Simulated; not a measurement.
Basis sets compared for In(NH2tBu)Me3 (C7H20InN). The state is a singlet with charge 0. Geometry PBE-D4/def2-SVP. The program on 2 threads of AMD EPYC 7R13 on a shared host and a share (18 GiB) of an NVIDIA H100 80GB HBM3; times are rough, and most runs start from earlier orbitals.

Cartesian coordinates in Å:
```
In -1.582 0.368 0.991
N 0.390 0.742 -0.436
C 1.387 -0.280 -0.870
C 2.425 0.362 -1.809
C 2.074 -0.828 0.388
C 0.629 -1.398 -1.599
H -0.037 1.180 -1.267
H 0.876 1.511 0.049
H 1.941 0.777 -2.717
H 3.177 -0.382 -2.140
H 2.970 1.186 -1.301
H 2.604 -0.023 0.939
H 1.336 -1.283 1.077
H 2.822 -1.597 0.114
H -0.118 -1.870 -0.933
H 0.091 -1.005 -2.487
H 1.334 -2.177 -1.949
C -0.645 -0.364 2.847
H 0.278 0.205 3.084
H -0.389 -1.442 2.790
H -1.347 -0.229 3.695
C -2.751 -1.000 -0.285
H -3.826 -0.926 -0.022
H -2.444 -2.058 -0.162
H -2.651 -0.729 -1.357
C -2.062 2.523 0.854
H -2.225 2.840 -0.198
H -1.262 3.156 1.291
H -2.996 2.743 1.410
```

In the def2 sets In takes a core potential; there is no spin–orbit coupling. Single mean-field runs in def2-TZVP are fitted with def2-universal-jkfit.

Binding counts from free atoms (In doublet, N quartet, C triplet, H doublet) in the same basis, without a counterpoise term.

```
           level  functions  energy (Eh)  HOMO (eV)  LUMO (eV)  binding per atom (eV)  wall time
 PBE-D4/def2-SVP        238    -522.9714      -5.11      -0.22                   3.90      2.8 s
PBE0-D4/def2-SVP        238    -523.0411      -6.30       0.63                   3.87      2.1 s
```

Task: Estimate the rows for PBE-D4/def2-TZVP (with forces), PBE0-D4/def2-TZVP (with forces).

Result: 
| level | functions | energy (Eh) | HOMO (eV) | LUMO (eV) | binding per atom (eV) | wall time |
| --- | --- | --- | --- | --- | --- | --- |
| PBE-D4/def2-TZVP (with forces) | 418 | -523.3500 | -5.25 | -0.71 | 3.88 | 3.7 s |
| PBE0-D4/def2-TZVP (with forces) | 418 | -523.4072 | -6.39 | 0.09 | 3.84 | 4.9 s |
